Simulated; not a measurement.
Results at the PBE0-D4/def2-TZVP geometry: size of the dipole moment (B3LYP/def2-TZVPP) 0.00 D; ideal-gas entropy at 298 K and 1 bar (rigid rotor, harmonic PBE0-D4/def2-TZVP) 372 J/(mol·K); zero-point energy (PBE0-D4/def2-TZVP) 14.9 kJ/mol.

Problem. Which molecule gave them?
A. `P#P`
B. `O=S1(=O)CC1`
C. `[H]/N=C\C#C`
D. `[Cl][V]([Cl])([Cl])[Cl]`•

Solution. D. The others give `O=S1(=O)CC1`: 4.45, 290, 167.9; `P#P`: 0.00, 218, 5.0; `[H]/N=C\C#C`: 2.25, 275, 132.4.

B3LYP here is the variant with VWN-RPA as its local correlation; programs differ in this.

Wall-clock times of runs on species here: PBE0-D4/def2-TZVP vibrational analysis (4 runs), 3.4 to 84 s each. They ran on 2 to 4 threads of AMD EPYC 7R13 or Arm Neoverse V1, plus one NVIDIA H100 GPU for 2 of the runs. Shared hosts and GPUs; development build.
